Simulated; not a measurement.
Values are calculated unless marked as measured or tabulated.
The thorium ion Th9+, configuration [Hg] 6p1. Code: a radial shooting solver on a logarithmic mesh with Libxc functionals. Model: Dirac Kohn-Sham, exchange-only PBE, spin-unpolarised, spherical densities, finite nucleus; open shells fill j = l - 1/2 first; Fermi nuclear charge, rms radius 5.7848 fm.

Spin-orbit splittings of the eigenvalues, e(l+1/2) - e(l-1/2), with zeta = 2 splitting/(2l+1) and mean radii in bohr:

shell  occ.  splitting (eV)  zeta (eV)  <r> j=l-1/2  <r> j=l+1/2
2p        6            3433       2289      0.04746      0.05741
3p        6           786.2      524.2       0.1430       0.1610
3d       10           161.4      64.56       0.1390       0.1443
4p        6           202.8      135.2       0.3302       0.3662
4d       10           37.53      15.01       0.3641       0.3751
4f       14           9.578      2.737       0.3672       0.3727
5p        6           46.94      31.30       0.7260       0.8029
5d       10           7.078      2.831       0.8990       0.9248
6p        1           11.04      7.357        1.540        1.677

Run time: the calculation behind this needed 0.15 s of wall time on one thread (processor not recorded).
